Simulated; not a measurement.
One change: `[OH][AlH][CH2][SeH]` becomes `[CH3][AlH][OH]`.

PBE0-D4/def2-TZVP geometries, multiplicity 1. Each molecule was computed in one conformer, which needn't be the lowest.

Scalar relativity is left out up to krypton.

```
                                      property  `[OH][AlH][CH2][SeH]`
       HOMO–LUMO gap (ωB97M-V/def2-TZVPP) / eV                  10.26
         LUMO energy (ωB97M-V/def2-TZVPP) / eV                   1.26
size of the dipole moment (PBE/def2-TZVPP) / D                   0.76
           HOMO–LUMO gap (PBE/def2-TZVPP) / eV                   4.41
             HOMO energy (PBE/def2-TZVPP) / eV                  -5.74
           LUMO energy (B3LYP/def2-TZVPP) / eV                  -0.70
```

Problem. What does the change do to each property? (An estimate is asked.)

Solution. The calculation gave: 
| property | `[CH3][AlH][OH]` | shift |
| --- | --- | --- |
| HOMO–LUMO gap (ωB97M-V/def2-TZVPP) / eV | 11.31 | 1.05 |
| LUMO energy (ωB97M-V/def2-TZVPP) / eV | 1.11 | -0.15 |
| size of the dipole moment (PBE/def2-TZVPP) / D | 0.50 | -0.26 |
| HOMO–LUMO gap (PBE/def2-TZVPP) / eV | 5.45 | 1.04 |
| HOMO energy (PBE/def2-TZVPP) / eV | -6.66 | -0.92 |
| LUMO energy (B3LYP/def2-TZVPP) / eV | -0.68 | 0.02 |

The zero-point energy changes by 1.4 kJ/mol with -3 modes. Dipoles are sizes alone; their direction can turn.

B3LYP here is the variant with VWN-RPA as its local correlation; programs differ in this.

Spin–orbit coupling is left out; it splits and shifts lone-pair levels of the heavy atoms by tenths of an eV.

Positive LUMOs are unbound, so they and the gaps depend on the basis.

Wall times of runs on species here (8 to 9 atoms): PBE0-D4/def2-TZVPP single point (2 runs), 2.5 to 3.4 s each; B97M-V/def2-TZVPP single point (2 runs), 8.5 to 10 s each; wB97M-V/def2-TZVPP single point (2 runs), 14 to 15 s each; PBE0-D4/def2-TZVP relaxation (2 runs), 19 to 23 s each; PBE0-D4/def2-TZVP vibrational analysis (2 runs), 98 s to 2 min each. They ran on 2 to 4 threads of Arm Neoverse V1 (where recorded). Some hosts were shared with other jobs. The program was a development build.
